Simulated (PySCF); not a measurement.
## Correlation energy of Sc (scandium, neutral)

[Ar] 3d1 4s1 5s1, high-spin 4D determinant (an excited configuration). All numbers are calculated (PySCF 2.14, scalar relativity by spin-free X2C-1e, in x2c-TZVPPall with one added diffuse shell each of s, p, d, f type (7s6p5d3f1g, 80 functions)). Frozen: [Ne]; 11 electrons correlated.

```json
{"level": "CCSD", "correlation energy (mhartree)": "-225.78"}
{"level": "(T)", "correlation energy (mhartree)": "-4.71"}
{"level": "CCSD(T)", "correlation energy (mhartree)": "-230.49"}
```

Diagnostics: T1 = 0.015, D1 = 0.0606, largest double amplitude 0.073.

The outer electron is Rydberg-like, and this basis confines it to a smaller radius and binds it less than a complete one would.

Cost of the coupled-cluster step: about 50 core-seconds, for 11 correlated electrons.

This basis was not built for core-valence correlation, so the inner-shell part is incomplete.
